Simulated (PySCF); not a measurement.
Constitutional and geometric isomers with formula C3H4O. Isolated molecules, 0 K electronic values unless said otherwise. One relaxed conformer stands for each flexible species; it need not be the lowest. Strings in code marks are SMILES.

The S1 excitation (TDA) from two functionals at the same geometries (M06-2X/def2-TZVP), both in PySCF: PBE-D3(BJ)/def2-TZVP and M06-2X/def2-TZVP. Excitations are Tamm–Dancoff values on a coarser integration grid. The basis has no diffuse functions, so Rydberg states are missing or too high.

```
species                           PBE-D3(BJ)/def2-TZVP (eV)  M06-2X/def2-TZVP (eV)
--------------------------------  -------------------------  ---------------------
`C#CCO`                                                5.99                   6.12
`C#COC`                                                6.12                   6.26
`C=C1CO1`                                              6.32                   7.24
`C=C=CO`                                               4.21                   4.55
`CC#CO`                                                5.20                   6.13
`CC1=CO1`                                              3.86                   5.01
`C(=O)=CC`                                             3.57                   3.53
`O=C1CC1`                                              3.69                   3.62
`OC1=CC1` (H–O–C–C torsion 180°)                       5.34                   6.34
`OC1C=C1` (H–O–C–C torsion 97°)                        5.01                   5.98
```

Over these rows, drawn at random from the members with no instability flagged (it was tested for open shells, ions and some series alone), PBE minus M06-2X: mean -0.55 eV, from -1.15 eV to +0.07 eV.
